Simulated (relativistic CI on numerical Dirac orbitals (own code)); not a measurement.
## Radial parameters of Mc XLVIII

Method of calculation: Dirac-Coulomb-Breit CI, KLI orbitals optimised for each configuration, QED by a radiative potential, unscaled Slater integrals (own radial code, finite nucleus).

Slater integrals F^k, G^k are unscaled and averaged over j, outside the closed core [Kr] 4d10 4f14; ζ comes from projecting the Hamiltonian with its Breit term on Σ l·s of the shell.

- 5s2 5p5 5d: ζ(5p) = 1.6885e+06, F^2(5p,5d) = 216750, G^1(5p,5d) = 262970, G^3(5p,5d) = 168840, ζ(5d) = 161570 cm⁻¹; <r>(5p) = 0.4493, <r^2>(5p) = 0.2272, <r>(5d) = 0.4845, <r^2>(5d) = 0.2647 (bohr units).
- 5s2 5p5 5f: ζ(5p) = 1.69e+06, F^2(5p,5f) = 210680, G^2(5p,5f) = 194280, G^4(5p,5f) = 137070, ζ(5f) = 31753 cm⁻¹; <r>(5p) = 0.4494, <r^2>(5p) = 0.2273, <r>(5f) = 0.4971, <r^2>(5f) = 0.2805 (bohr units).
- 5s 5p6 5d: G^2(5s,5d) = 190490, ζ(5d) = 161310 cm⁻¹; <r>(5s) = 0.4058, <r^2>(5s) = 0.1842, <r>(5d) = 0.4844, <r^2>(5d) = 0.2645 (bohr units).

Averages of the first 10 configurations, taken without configuration mixing, which lowers the lowest level and can move excited configurations by several eV; other configurations of the list can lie among them:

| Configuration | Parity | States | Average energy above the lowest level (eV) |
| --- | --- | --- | --- |
| 5s2 5p6 | even | 1 | 0.1 |
| 5s2 5p5 5d | odd | 60 | 314.3 |
| 5s2 5p5 5f | even | 84 | 570.0 |
| 5s 5p6 5d | even | 20 | 654.2 |
| 5s2 5p5 5g | odd | 108 | 797.2 |
| 5s 5p6 5f | odd | 28 | 910.5 |
| 5s2 5p5 6s | odd | 12 | 668.7 |
| 5s 5p6 5g | even | 36 | 1137.7 |
| 5p6 5d2 | even | 45 | 1313.3 |
| 5p5 5d3 | odd | 720 | 1625.5 |

Cost: the run behind this took 2.2 s of wall time on one thread of Arm Neoverse N1. The host was shared, so the time is rough.
